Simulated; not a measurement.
Reaction (substitution at a C–Si bond): `C=C[Si](F)(F)C=C` + `CCS` → `C=CSCC` + `C=C[SiH](F)F`

Computed with an electronic-structure code on PBE0-D4/def2-TZVP structures; ΔE is electronic, products minus reactants. CCSD(T)/CBS is the MP2 limit (def2-TZVPP, def2-QZVPP) plus CCSD(T) − MP2 in def2-TZVPP, frozen cores. DFT in def2-TZVPP. B3LYP here is the variant with VWN-RPA as its local correlation; programs differ in this. One conformer a species, not always the lowest.

```
             level  ΔE (kJ/mol)  difference from CCSD(T)/CBS
            PBE-D4         27.2                         -9.6
         r2SCAN-D4         31.0                         -5.8
           PBE0-D4         32.8                         -4.0
          B3LYP-D4         34.4                         -2.4
           ωB97X-V         37.2                          0.4
           ωB97M-V         39.2                          2.4
            B2PLYP         35.5                         -1.3
               PBE         28.4                         -8.4
            r2SCAN         31.2                         -5.6
              PBE0         33.7                         -3.1
             B3LYP         36.4                         -0.4
     HF/def2-TZVPP         50.5                         13.7
    MP2/def2-TZVPP         32.1                         -4.7
SCS-MP2/def2-TZVPP         35.4                         -1.4
   CCSD/def2-TZVPP         42.1                          5.3
CCSD(T)/def2-TZVPP         38.5                          1.7
     HF/def2-QZVPP         50.2                         13.4
    MP2/def2-QZVPP         31.0                         -5.8
SCS-MP2/def2-QZVPP         34.6                         -2.2
      HF/CBS(def2)         50.1                         13.3
     MP2/CBS(def2)         30.3                         -6.5
    CCSD/CBS(def2)         40.4                          3.6
       CCSD(T)/CBS         36.8                            0
```

Largest T1 diagnostic among the species: 0.012.

From PBE to PBE0 (25 % exact exchange), in def2-TZVPP and without D4, ΔE moves by +5.4 kJ/mol. In def2-TZVPP, CCSD(T) changes the Hartree–Fock value by −12.0 kJ/mol (the triples alone add −3.6 kJ/mol) and MP2 changes it by −18.5 kJ/mol.

CCSD(T)/CBS has its own doubt, a few kJ/mol and more with outer-core shells, so smaller differences from it don't rank the levels.

Wall-clock times of runs on species here (9 to 13 atoms): PBE-D4/def2-TZVPP single point (4 runs), 1.7 to 12 s each on 2 to 4 threads, plus one NVIDIA H100 GPU for one of the runs; r2SCAN-D4/def2-TZVPP single point (4 runs), 2.3 to 9.1 s each on 2 to 4 threads, plus one NVIDIA H100 GPU for one of the runs; MP2/def2-QZVPP single point (4 runs), 9.5 to 44 s each on 2 to 4 threads, plus one NVIDIA H100 GPU for one of the runs; PBE0-D4/def2-TZVP vibrational analysis (3 runs), 50 s to 5.3 min each on 2 to 4 threads. They ran on various AMD EPYC, Arm Neoverse and Intel Xeon processors (where recorded). Some hosts and some GPUs were shared, and the program was a development build.
